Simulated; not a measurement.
Results of a calculation; reference values are marked as such.
Polarisability of neutral bohrium, [Rn] 5f14 6d5 7s2, at imaginary frequency. Code: a radial shooting solver on a logarithmic mesh with Libxc functionals. Model: non-relativistic Kohn-Sham, PBE, spin-unpolarised, spherical densities, point nucleus; relativity is left out, which matters for an element this heavy. Response by self-consistent Sternheimer equations with the Hartree and adiabatic LDA kernel.

w (hartree)  alpha1(iw) (bohr^3)
0.00266                    105.0
0.0143                     104.1
0.0360                     99.36
0.0697                     86.97
0.118                      67.48
0.186                      47.28
0.280                      31.48
0.413                      20.66
0.605                      13.46
0.892                      8.575
1.35                       5.202
2.12                       2.900
3.59                       1.420
6.94                      0.5535
17.5                      0.1278

Static values: alpha1 = 105.1 bohr^3 (15.57 angstrom^3; uncoupled 221.1). C6 = 1474, triple-dipole C9 = 106700 atomic units. One-pole (London) frequency 4 C6 / (3 alpha1^2) = 0.178 hartree, against 0.164 for minus the highest occupied eigenvalue. Recommended static value: 38 bohr^3 (Schwerdtfeger and Nagle, 2023 table).

Beside tabulated values, note that spin-unpolarised runs miss the spin-polarisation part of the exchange energy of open shells.

The run behind this took 1.1 s on one thread (processor not recorded).
